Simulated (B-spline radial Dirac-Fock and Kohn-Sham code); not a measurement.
Calculated with a radial atomic solver, using Dirac-Fock ΔSCF + Breit + QED. Free neutral atoms.

Question: Order these X-ray lines by photon energy, lowest first.
A. Es Lβ4
B. Re Lβ2
C. Ho Lβ2
D. Cm Lβ4
E. Pb Lβ7
F. Lu Lβ2

Answer: C (7902.4 eV), F (9046.3 eV), B (10272.5 eV), E (12880.4 eV), D (18585.1 eV), A (20225.5 eV).
